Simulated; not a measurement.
The same hydrogenolysis along the group F, Cl, Br.

Isolated molecules relaxed with PBE0-D4/def2-TZVP; ΔE leaves out vibrations. CBS: MP2 limit from def2 TZ/QZ plus the TZ coupled-cluster correction, frozen cores. This one scheme is used for every species. Functionals use def2-TZVPP. B3LYP here is the variant with VWN-RPA as its local correlation; programs differ in this. For Br outer-core shells are correlated without core-valence functions, which leaves a few kJ/mol of doubt a bond. Scalar relativity is left out up to krypton. One conformer a species, not always the lowest.

```json
{"reaction": "`N=C(F)CO` + H₂ → `N=CF` + CH₃OH", "B3LYP-D4 (kJ/mol)": "-27", "HF/CBS(def2) (kJ/mol)": "-45", "CCSD(T)/def2-SVP (kJ/mol)": "-24"}
{"reaction": "`N=C(Cl)CO` + H₂ → `N=CCl` + CH₃OH", "B3LYP-D4 (kJ/mol)": "-10", "HF/CBS(def2) (kJ/mol)": "-38", "CCSD(T)/def2-SVP (kJ/mol)": "-7"}
{"reaction": "`N=C(Br)CO` + H₂ → `N=CBr` + CH₃OH", "B3LYP-D4 (kJ/mol)": "-7", "HF/CBS(def2) (kJ/mol)": "-37", "CCSD(T)/def2-SVP (kJ/mol)": "-6"}
```

Task: Give the CCSD(T)/CBS values in the same order. (Best estimate.)

Result: The calculation gave: -26, -9, -6 kJ/mol.

Largest T1 diagnostic: 0.013, for `N=CF`.

Wall-clock times of runs on species here (2 to 9 atoms): CCSD(T)/def2-SVP single point (8 runs), 0.1 to 10 s each; PBE0-D4/def2-TZVP vibrational analysis (8 runs), 0.15 s to 2.9 min each. They ran on 2 to 4 threads of Arm Neoverse V1 or Arm Neoverse V2 (where recorded). Some hosts were shared with other jobs. The program was a development build.
